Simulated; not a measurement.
Results of a calculation; reference values are marked as such.
The mendelevium ion Md3+, 98 electrons, occupied as [Rn] 5f12.

Code: a radial shooting solver on a logarithmic mesh with Libxc functionals. Model: Dirac Kohn-Sham, Wu-Cohen GGA, spin-unpolarised, spherical densities, finite nucleus; open shells fill j = l - 1/2 first; Fermi nuclear charge, rms radius 5.89 fm (estimated from 0.836 A^(1/3) + 0.57 fm).

Energy parts (hartree):
part                       energy
total                 -35807.4299
kinetic                46416.3684
electron-nucleus      -94727.7504
Hartree                13072.9189
exchange-correlation    -568.9667

Orbitals (lengths in bohr, moments of r in powers of bohr; r(max) is where P^2 peaks; r(90%) holds 90 % of the orbital's charge):
orbital	occ.	eigenvalue (hartree)	r(max)	r(90%)	<r^2>	small-component weight
1s1/2	2	-5357.457	0.006780	0.0221	0.0001990	1.59e-01
2s1/2	2	-1038.851	0.04184	0.0777	0.002882	3.82e-02
2p1/2	2	-1006.888	0.02891	0.0666	0.001934	3.85e-02
2p3/2	4	-780.5658	0.03909	0.0819	0.003088	3.12e-02
3s1/2	2	-270.5479	0.1188	0.189	0.01875	1.33e-02
3p1/2	2	-255.5039	0.1092	0.181	0.01663	1.33e-02
3p3/2	4	-202.0998	0.1292	0.209	0.02264	1.11e-02
3d3/2	4	-178.3693	0.09854	0.186	0.01678	1.10e-02
3d5/2	6	-168.1888	0.1037	0.194	0.01835	1.05e-02
4s1/2	2	-73.25868	0.2634	0.393	0.08531	5.00e-03
4p1/2	2	-66.19808	0.2583	0.393	0.08394	4.91e-03
4p3/2	4	-51.63497	0.2959	0.448	0.1094	4.07e-03
4d3/2	4	-40.48055	0.2824	0.449	0.1063	3.85e-03
4d5/2	6	-37.91029	0.2927	0.464	0.1139	3.66e-03
4f5/2	6	-23.20976	0.2437	0.456	0.1025	3.31e-03
4f7/2	8	-22.49149	0.2481	0.463	0.1060	3.23e-03
5s1/2	2	-17.72587	0.5345	0.785	0.3467	1.75e-03
5p1/2	2	-14.77994	0.5444	0.813	0.3681	1.65e-03
5p3/2	4	-10.96886	0.6190	0.929	0.4806	1.33e-03
5d3/2	4	-6.65235	0.6535	1.03	0.5775	1.11e-03
5d5/2	6	-6.08976	0.6767	1.08	0.6234	1.03e-03
5f5/2	6	-1.34676	0.7930	1.62	1.259	5.78e-04
5f7/2	6	-1.26340	0.8098	1.67	1.343	5.49e-04
6s1/2	2	-3.34742	1.116	1.73	1.661	4.30e-04
6p1/2	2	-2.45252	1.204	1.94	2.035	3.49e-04
6p3/2	4	-1.84071	1.416	2.30	2.867	2.45e-04

The highest occupied level is 5f7/2 at -34.379 eV. The electron density at the nucleus is 1.327e+07 e/bohr^3. For comparison, the ionisation energy in NIST's Atomic Spectra Database is 40.0 eV (semi-empirical). In exact Kohn-Sham theory the highest level is minus the ionisation energy, but local and semilocal functionals leave it too shallow, through self-interaction and a potential that decays too fast; potentials with the right tail come closer. The density falls to 0.001 e/bohr^3 at r = 3.29 bohr. Summed over all electrons, <r^2> = 47.58 bohr^2, which gives a Langevin (diamagnetic) susceptibility term of -37.7 x 10^-6 cm^3/mol.

Run on one thread of a shared host, so times are rough (Arm Neoverse V2): 0.18 s of CPU time, 0.18 s wall, 15 iterations on 2259 mesh points.

Beside tabulated values, note that spin-unpolarised runs miss the spin-polarisation part of the exchange energy of open shells.
